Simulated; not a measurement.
Reaction: SiO2 (dioxosilane, SMILES O=[Si]=O) → SiO2 (parent SMILES O=[Si]=O, triplet)
Each species at its own B3LYP-D3(BJ)/def2-TZVP minimum.

Quantity: adiabatic triplet-singlet gap (electronic), in kcal/mol. Radicals and triplets start from unrestricted determinants; spin-orbit coupling is neglected. CBS(X,Y): correlation extrapolated as X^-3, Hartree-Fock from the larger set (Q,5: extrapolated as (X+1)exp(-9√X)). A bracket is a step between two methods taken in the basis named. The functionals are non-relativistic, so their differences from the composite value include any scalar relativity. Double hybrids freeze cores in their MP2 part. 'core' is core correlation in cc-pwCVTZ (1s frozen past Ne), 'X2C' scalar relativity in cc-pVTZ-DK, both at CCSD(T). The T1 diagnostic of O2Si (O=[Si]=O, singlet) reaches 0.027 in the sets run. The UHF reference of O2Si (parent SMILES O=[Si]=O, triplet) is spin-contaminated (<S^2> up to 0.03 over the pure value in the sets run). The spin of O2Si (parent SMILES O=[Si]=O, triplet) was assumed, and the state is the lowest solution found for it.

CCSD(T)/CBS(cc-pV(Q+d)Z,cc-pV(5+d)Z) + [CCSDT(Q) - CCSD(T)]/cc-pV(T+d)Z + core + X2C gives 58.5 kcal/mol.

**Question.** By how much does PBE/def2-TZVPD differ from this value, in which direction, and by how much do these levels differ from it: r2SCAN/def2-TZVPD, B3LYP/def2-TZVPD, PBE0/def2-TZVPD, B2PLYP/def2-TZVPD, CCSD(T)/CBS(cc-pV(Q+d)Z,cc-pV(5+d)Z) + core + X2C?

**Answer.** PBE gives 48.4 kcal/mol, 10.1 kcal/mol below it. Differences of the others: r2SCAN/def2-TZVPD -11.0; B3LYP/def2-TZVPD -8.5; PBE0/def2-TZVPD -8.0; B2PLYP/def2-TZVPD 2.5; CCSD(T)/CBS(cc-pV(Q+d)Z,cc-pV(5+d)Z) + core + X2C 3.6 kcal/mol. The last difference is the step from CCSD(T) to CCSDT(Q) with its sign reversed: the step lowers the gap. It is large here, so these are differences between levels and no ranking by error.
